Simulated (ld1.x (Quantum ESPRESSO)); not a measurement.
Building the PAW potential for bromine (Br) (LDA (PZ), fully relativistic).

```
Element                 : Br
Generator               : ld1.x (Quantum ESPRESSO) 7.5
Type                    : PAW
Functional              : LDA (PZ)
Relativity              : fully relativistic
Frozen core             : [Ar]
Valence charge          : 17
Reference configuration : 3d10 4s1.5 4p5.5
Partial waves           : 4s (bound): rcut 1.10, rcutus 1.40 bohr; 4s channel at -0.05 Ry: rcut 1.10, rcutus 1.40 bohr; 4p (bound): rcut 1.25, rcutus 1.70 bohr; 4p channel at 2.55 Ry: rcut 1.25, rcutus 1.70 bohr; 3d (bound): rcut 0.80, rcutus 1.00 bohr; 3d channel at -3.4 Ry: rcut 0.80, rcutus 1.00 bohr
Local potential         : all-electron potential smoothed inside 0.90 bohr (lloc = -1)
Core correction         : Bessel-smoothed model core, default radius (core density twice the valence density)
Augmentation charge     : PSQ, inside the norm-conserving radii
```

Open shells are filled in proportion to 2j + 1 (rel_dist='average').

Problem. Does the generator finish with these settings?

Solution. Yes, a potential is produced and its reference levels are reproduced.

Problem. Tests: 3d10 4s2 4p5; 3d10 4s2 4p4; 3d10 4s2 4p3; 3d10 4s1 4p6; 3d9 4s2 4p6; 3d10 4s2 4p1; 3d10 4s1 4p5. Which has the largest error in its energy relative to the reference configuration, and how large is it?

Solution. 3d9 4s2 4p6, with -255 meV (all-electron minus pseudo) on +58.27 eV.

The ghost test of this file was not conclusive.

The run behind this took 2.3 s (wall time) on one thread (processor not recorded).
